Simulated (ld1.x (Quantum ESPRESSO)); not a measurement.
# What one change does to a pseudopotential (polonium (Po), ultrasoft)

polonium (Po), ultrasoft, made with ld1.x (Quantum ESPRESSO) 7.5 (PBE, fully relativistic). Core [Xe] 4f14 5d10, reference 6s2 6p3.5 (charge +0.5). Waves: 6s (bound): rcut 1.50, rcutus 1.95 bohr; 6s channel at -1.1 Ry: rcut 1.50, rcutus 1.95 bohr; 6p (bound): rcut 1.55, rcutus 2.00 bohr; 6p channel at 2.8 Ry: rcut 1.55, rcutus 2.00 bohr. Local part: all-electron potential smoothed inside 1.85 bohr (lloc = -1). Core correction: a·sin(br)/r model core, default radius (core density twice the valence density). Augmentation charge: built from norm-conserving waves at rcut, not smoothed further.

Open shells are filled in proportion to 2j + 1 (rel_dist='average').

All-electron outer shells of the reference configuration (PBE, scalar-relativistic, ld1.x):

```tsv
shell	level (eV)	outermost node (bohr)	outermost maximum (bohr)
5d	-37.33	0.50	0.99
6s	-20.81	0.96	1.79
6p	-9.17	1.11	2.27
```

Change: core correction a·sin(br)/r model core inside 2.14 bohr.

Cutoffs: the cutoffs (Ry, on a coarse ladder) from which the occupation-weighted sum of valence levels, in a spherical-Bessel basis at the reference potential, stays within 10 and 1 mRy of its value at 400 Ry; they do not see the model core or the augmentation charge, which bear on the density cutoff. Errors are all-electron minus pseudo energies relative to the spin-unpolarised reference configuration.

Task: How do hardness, ghosts and transferability respond?

Result: The potential gets neither clearly harder nor softer (12 Ry and 25 Ry → 12 Ry and 25 Ry); both files keep a bound ghost (d); the number of tests that count goes from 6 to 7; of the 6 tests that both files solve, the error grows in 1 and shrinks in 2 by more than 15 % and 0.3 meV (median size 27.2 → 17.2 meV). The default core radius of the base comes out at 1.66 bohr. A wider model core is smoother and lowers the density cutoff, which this test does not measure.

```tsv
quantity	base	changed
cutoff, loose	12 Ry	12 Ry
cutoff, tight	25 Ry	25 Ry
bound ghosts	d	d
tests counted (converged, no solver errors)	6 of 7	7 of 7
error for 6s2 6p4, meV [ΔE -3.77 eV]	-1.3	-1.6
error for 6s2 6p3, meV [ΔE 5.61 eV]	-2.8	-3.2
error for 6s2 6p2, meV [ΔE 22.81 eV]	-41	-46
error for 6s1 6p5, meV [ΔE 7.40 eV]	-13	+7.9
error for 6s0 6p6, meV [ΔE 18.87 eV]	-63	+27
error for 6s2 6p0, meV [ΔE 83.44 eV]	-493	-479
s: phases at 2.20 bohr within 0.05 rad from the reference energy up to (Ry; the scan ends near 5)	-0.2	-0.2
p1/2: phases at 2.20 bohr within 0.05 rad from the reference energy up to (Ry; the scan ends near 5)	to the end of the scan	to the end of the scan
p3/2: phases at 2.20 bohr within 0.05 rad from the reference energy up to (Ry; the scan ends near 5)	0.8	0.8
lowest overlap eigenvalue by channel	s 0.36, p1/2 0.50, p3/2 0.71	s 0.36, p1/2 0.50, p3/2 0.71
```

Base: Tests not counted: 6s2 6p1 (solver errors, printed error -1.8 eV). A true bound ghost makes a file unfit for plane-wave use even where its test errors are small: the radial tests pick states by their node count and pass the ghost by. Where a test does run into it, the solver fails or the error is huge.

The phases are scanned on a grid, which can step over a narrow ghost, so a range of agreement may be shorter than given.

Run times: of two timed runs behind this, the shorter needed 2.2 s of wall time and the longer 5.1 s, on one thread (processor not recorded).
